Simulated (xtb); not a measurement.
The xtb input:
```
$ xtb mol.xyz --gfn 1 --chrg 1 --uhf 1 --etemp 3000 --json

# file mol.xyz
6

B     -1.21961572    -0.11677720    -0.41183083
H     -1.80459620    -0.74642387     0.41794862
H     -1.50198454     0.91246040    -0.94860716
H     -1.63352169    -0.78347058    -1.31279656
O      1.23323874     0.14363075     0.44744548
C      0.19537852     0.00871234     0.05384089
```

### Question
What does this run give for the total energy (a free energy at this electronic temperature), partial charges in atom order?

### Answer

```json
{
 "total energy (a free energy at this electronic temperature)": "-9.1626 Eh",
 "partial_charges_in_atom_order": "B1 0.15, H2 0.13, H3 0.13, H4 0.18, O5 -0.12, C6 0.53"
}
```
